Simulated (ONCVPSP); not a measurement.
revPBE ONCV dataset for curium (Cm), scalar-relativistic all-electron reference.

- Element: curium (Cm)
- Generator: ONCVPSP 4.0.1
- Type: optimised norm-conserving Vanderbilt (ONCV)
- Functional: revPBE
- Relativity: scalar-relativistic
- Frozen core: [Xe] 4f14 5d10
- Valence charge: 18
- Reference configuration: 5f6 6s2 6p6 6d2 7s2
- Partial waves: 6s+7s: rc 2.45 bohr, ncon 4, nbas 7, qcut 5.5 1/bohr, 2 projectors; 6p: rc 2.35 bohr, ncon 3, nbas 6, qcut 6.9 1/bohr, 3 projectors, debl 1 Ha; 6d: rc 3.55 bohr, ncon 4, nbas 8, qcut 4.8 1/bohr, 1 projector; 5f: rc 1.60 bohr, ncon 4, nbas 8, qcut 9.4 1/bohr, 3 projectors, debl 1.5 Ha
- Local potential: polynomial inside 1.50 bohr (lpopt 3, dvloc0 2 Ha)
- Core correction: none

In the p channel the program set the typed energies aside and used -1.041, 0.250, 1.250 Ha.

**Question.** Does the generator finish with these settings?

**Answer.** Yes, a potential is produced and its reference levels are reproduced.

**Question.** Estimate the cutoffs (Ha) at which the residual kinetic energy of the hardest occupied pseudo-wave falls to 1 and 0.1 mHa per electron.

**Answer.** 40 Ha and 51 Ha.

**Question.** Does the potential have ghost states?

**Answer.** No bound ghost flagged; GHOST(+) flagged for s at 98.6 eV, p at 273.2 eV.

**Question.** Which valence shell sets the plane-wave cutoff?

**Answer.** 5f: 40 Ha for 1 mHa per electron, against 13 Ha for 6p.

**Question.** Tests: 5f7 6s2 6p6 6d1 7s2; 5f7 6s2 6p6 6d1 7s1; 5f7 6s2 6p6 6d1 7s0; 5f7 6s2 6p6 6d2 7s0. Which has the largest error in its energy relative to the reference configuration, and how large is it?

**Answer.** 5f7 6s2 6p6 6d2 7s0, with +23 meV (all-electron minus pseudo) on +2.85 eV.

Time and hardware: the ONCVPSP run behind this took 9.5 s on one thread (processor not recorded).
